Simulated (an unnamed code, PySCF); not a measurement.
Energy difference 2 R1 → P1 + P2, each structure at its B3LYP-D3(BJ)/def2-SVP stationary point, reached from a drawn start (curvature not checked).
R1: B3H6N3 (SMILES B1NBNBN1), charge 0, multiplicity 1.
P1, B6H10N6 (SMILES B1NBN(B2NBNBN2)BN1) (charge 0, multiplicity 1):
```xyz
22

B     -0.728     0.000     0.000
N     -1.488     1.198     0.218
H     -0.986     2.064     0.371
B     -2.913     1.230     0.224
H     -3.512     2.263     0.409
N     -3.605     0.000     0.000
H     -4.618     0.000     0.000
B     -2.913    -1.230    -0.224
H     -3.512    -2.263    -0.409
N     -1.488    -1.198    -0.218
H     -0.986    -2.064    -0.371
B      1.487     1.097     0.573
H      0.926     2.041     1.076
N      0.746     0.000     0.000
B      1.487    -1.097    -0.573
H      0.926    -2.041    -1.076
N      2.912    -1.074    -0.562
H      3.407    -1.855    -0.976
B      3.666     0.000     0.000
H      4.872     0.000     0.000
N      2.912     1.074     0.562
H      3.407     1.855     0.976
```
P2: H2 (SMILES [H][H]), charge 0, multiplicity 1.

P less R. No zero-point or thermal terms. One arrangement of each flexible species, with no search for the lowest.

Correlated levels freeze the cores. CBS(a, b) extrapolates the correlation energy as X⁻³ and adds the Hartree–Fock energy of set b.

Run with the unnamed code (Gaussian basis) for Hartree–Fock, density functionals and correlated methods; PySCF for the D3/D4 terms. No computed number here is a measurement.

**Question.** What is the computed reaction energy (PBE0-D3(BJ)/def2-TZVPP)?

**Answer.** -372 meV

**Question.** Estimate the reaction energy that MP2/cc-pVTZ returns for this input.

**Answer.** -497 meV

**Question.** Give the reaction energy at the level MP2/CBS(cc-pVTZ, cc-pVQZ) + ΔCCSD(T)/cc-pVDZ.

**Answer.** -414 meV

The unnamed code is a program for electronic structure.
